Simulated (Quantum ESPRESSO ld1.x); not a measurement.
The numbers below are computed, except where a source is named.
No4+, 98 electrons, occupied as [Xe] 4f14 5d10 5f12 6p6 6f2 (not the ground configuration).

Level of theory: Dirac Kohn-Sham, Engel-Vosko exchange with Perdew-Wang LDA correlation, spin-unpolarised, spherical densities, point nucleus; open shells are shared between the two j in proportion to 2j + 1 (ld1.x of Quantum ESPRESSO 7.5).

Energy parts (hartree):
part                     energy
total                 -36806.35
kinetic                48532.82
electron-nucleus      -98025.45
Hartree                13272.68
exchange-correlation    -586.40

Orbitals (lengths in bohr, moments of r in powers of bohr):
orbital,occ.,eigenvalue (hartree),<r^4>,small-component weight
1s1/2,2,-5515.31,1.095e-07,1.64e-01
2s1/2,2,-1074.90,0.00001403,3.95e-02
2p1/2,2,-1038.60,7.774e-06,3.96e-02
2p3/2,4,-799.871,0.00001800,3.18e-02
3s1/2,2,-281.636,0.0004998,1.37e-02
3p1/2,2,-265.397,0.0004167,1.37e-02
3p3/2,4,-208.899,0.0007652,1.14e-02
3d3/2,4,-184.803,0.0004710,1.13e-02
3d5/2,6,-174.150,0.0005553,1.07e-02
4s1/2,2,-77.6278,0.009657,5.18e-03
4p1/2,2,-70.1446,0.009610,5.07e-03
4p3/2,4,-54.6689,0.01638,4.19e-03
4d3/2,4,-43.2910,0.01620,3.96e-03
4d5/2,6,-40.5828,0.01860,3.77e-03
4f5/2,6,-25.5925,0.01687,3.42e-03
4f7/2,8,-24.8311,0.01800,3.34e-03
5s1/2,2,-19.8478,0.1544,1.82e-03
5p1/2,2,-16.7451,0.1773,1.71e-03
5p3/2,4,-12.6809,0.3047,1.37e-03
5d3/2,4,-8.23689,0.4509,1.15e-03
5d5/2,6,-7.63640,0.5246,1.08e-03
5f5/2,5.14286,-2.65795,1.837,6.63e-04
5f7/2,6.85714,-2.55779,2.020,6.36e-04
6s1/2,0,-4.63393,3.118,4.86e-04
6p1/2,2,-3.63890,4.455,4.10e-04
6p3/2,4,-2.87487,8.125,3.06e-04
6d3/2,0,-1.70323,22.00,1.91e-04
6d5/2,0,-1.62701,25.63,1.77e-04
6f5/2,0.857143,-0.75335,232.3,6.20e-05
6f7/2,1.14286,-0.74682,243.0,6.13e-05
7p1/2,0,-1.25530,104.3,9.60e-05
7p3/2,0,-1.09797,167.4,7.84e-05
7f5/2,0,-0.45027,2261,3.21e-05
7f7/2,0,-0.44711,2316,3.20e-05

The highest occupied level is 6f7/2 at -20.322 eV. The configuration is held as typed, so some empty levels lie below it. The density falls to 0.001 e/bohr^3 at r = 4.70 bohr.

The calculation behind this took 1.2 s on one thread of Intel Xeon at 2.6 GHz. The host was shared with other jobs, which can slow a run.
